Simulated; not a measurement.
Reaction (substitution at a C–O bond): `C=COCO` + `BN` → `BNCOC=C` + H₂O

Calculated with an electronic-structure code (gas phase, PBE0-D4/def2-TZVP geometries, no zero-point term in ΔE). CCSD(T)/CBS is the MP2 limit (def2-TZVPP, def2-QZVPP) plus CCSD(T) − MP2 in def2-TZVPP, frozen cores. This one scheme is used for every species. Functionals use def2-TZVPP. B3LYP here is the variant with VWN-RPA as its local correlation; programs differ in this. Each species was taken in one conformer, which may not be the lowest.

(1) Is it downhill or uphill in electronic energy at CCSD(T)/CBS, and by how much? (Best estimate.)

(2) What do these levels give: B3LYP-D4, ωB97X-V, ωB97M-V, PBE0, HF/def2-QZVPP, SCS-MP2/def2-QZVPP? (Best estimate.)

Largest T1 diagnostic among the species: 0.013.

Answers

(1) Computed: Downhill: ΔE = -17.8 kJ/mol.

(2) The program gave: B3LYP-D4 -10.4, ωB97X-V -9.1, ωB97M-V -10.1, PBE0 -8.4, HF/def2-QZVPP -2.3, SCS-MP2/def2-QZVPP -16.7 kJ/mol.

The D4 term adds −5.5 kJ/mol with B3LYP and −3.2 kJ/mol with PBE0; it sums over pairs of atoms, weighted by their polarisabilities, and B3LYP, whose exchange is more repulsive, gets the larger term. In def2-TZVPP, CCSD(T) changes the Hartree–Fock value by −12.4 kJ/mol (the triples alone add −1.2 kJ/mol) and MP2 changes it by −16.7 kJ/mol.

Wall times of runs on species here (3 to 14 atoms): B97M-V/def2-TZVPP single point (2 runs), 0.55 to 1.8 s each on 2 threads; CCSD(T)/def2-TZVPP single point (4 runs), 0.3 s to 7.6 min each on 2 to 4 threads. They ran on Arm Neoverse N1 or Intel Xeon Platinum 8488C (where recorded). Some hosts were shared, and the program was a development build.
